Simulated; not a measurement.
Computed with an electronic-structure code on PBE0-D4/def2-TZVP structures; ΔE is electronic, products minus reactants. CCSD(T)/CBS is the MP2 limit (def2-TZVPP, def2-QZVPP) plus CCSD(T) − MP2 in def2-TZVPP, frozen cores. This one scheme is used for every species. DFT in def2-TZVPP. B3LYP here is the variant with VWN-RPA as its local correlation; programs differ in this. For Ge outer-core shells are correlated without core-valence functions, which leaves a few kJ/mol of doubt a bond. Scalar relativity is left out up to krypton. One conformer a species, not always the lowest.

Consider the cleavage of the Ge–Si bond: `[CH3][Ge]([OH])([OH])[SiH3]` + H–F → `[CH3][Ge]([OH])([OH])[F]` + SiH₄.

```
             level  ΔE (kJ/mol)  difference from CCSD(T)/CBS
            PBE-D4        -63.1                         11.0
         r2SCAN-D4        -81.7                         -7.6
           PBE0-D4        -67.5                          6.6
          B3LYP-D4        -78.8                         -4.7
           ωB97X-V        -86.0                        -11.9
           ωB97M-V        -84.0                         -9.9
            B2PLYP        -87.4                        -13.3
               PBE        -68.5                          5.6
            r2SCAN        -83.3                         -9.2
              PBE0        -72.6                          1.5
             B3LYP        -87.4                        -13.3
     HF/def2-TZVPP       -113.3                        -39.2
    MP2/def2-TZVPP        -80.2                         -6.1
SCS-MP2/def2-TZVPP        -88.3                        -14.2
   CCSD/def2-TZVPP        -83.7                         -9.6
CCSD(T)/def2-TZVPP        -80.1                         -6.0
     HF/def2-QZVPP       -115.2                        -41.1
    MP2/def2-QZVPP        -77.4                         -3.3
SCS-MP2/def2-QZVPP        -86.1                        -12.0
      HF/CBS(def2)       -115.5                        -41.4
     MP2/CBS(def2)        -74.2                         -0.1
    CCSD/CBS(def2)        -77.6                         -3.5
       CCSD(T)/CBS        -74.1                            0
```

Largest T1 diagnostic among the species: 0.012.

The D4 term adds +8.6 kJ/mol with B3LYP and +5.1 kJ/mol with PBE0; it sums over pairs of atoms, weighted by their polarisabilities, and B3LYP, whose exchange is more repulsive, gets the larger term. In def2-TZVPP, CCSD(T) changes the Hartree–Fock value by +33.2 kJ/mol (the triples alone add +3.6 kJ/mol) and MP2 changes it by +33.1 kJ/mol. From PBE to PBE0 (25 % exact exchange), in def2-TZVPP and without D4, ΔE moves by −4.1 kJ/mol.

CCSD(T)/CBS has its own doubt, a few kJ/mol and more with outer-core shells, so smaller differences from it don't rank the levels.

Wall times of runs on species here (2 to 13 atoms): PBE-D4/def2-TZVPP single point (4 runs), 0.2 to 7 s each on 2 to 4 threads, plus one NVIDIA H100 GPU for one of the runs; B3LYP-D4/def2-TZVPP single point (4 runs), 0.25 to 3.1 s each on 2 to 4 threads, plus one NVIDIA H100 GPU for one of the runs; B97M-V/def2-TZVPP single point (3 runs), 0.45 to 4.1 s each on 2 to 4 threads; CCSD(T)/def2-TZVPP single point (4 runs), 0.25 to 63 s each on 2 to 4 threads, plus one NVIDIA H100 GPU for one of the runs; PBE0-D4/def2-TZVP vibrational analysis (3 runs), 1.2 to 91 s each on 2 to 4 threads; PBE0-D4/def2-TZVP relaxation (4 runs), 0.76 to 54 s each on 2 to 4 threads, plus one NVIDIA H100 GPU for one of the runs. They ran on AMD EPYC 7R13 or Intel Xeon 6975P-C (where recorded). Some hosts and some GPUs were shared with other jobs. The program was a development build.
